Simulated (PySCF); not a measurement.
The group X on ethynyl-X is varied. Isolated molecules, 0 K electronic values unless said otherwise. One relaxed conformer stands for each flexible species; it need not be the lowest. Strings in code marks are SMILES.

Quantity: vertical ionisation energy (energy after one electron is removed minus that of the parent at the parent's geometry), in eV.

A: `C#CCF`
B: `C#C[SiH3]`
C: `C#CO[SiH3]`
D: `C#CN`
E: `C#COC`
F: `BC#C`

**Question.** Put the candidates in order of vertical ionisation energy (energy after one electron is removed minus that of the parent at the parent's geometry), lowest first, for PBE-D3(BJ)/def2-TZVP // B3LYP-D3(BJ)/def2-TZVP (PySCF).

**Answer.** D (8.93 eV), E (9.33 eV), C (9.51 eV), F (10.36 eV), B (10.43 eV), A (10.50 eV)
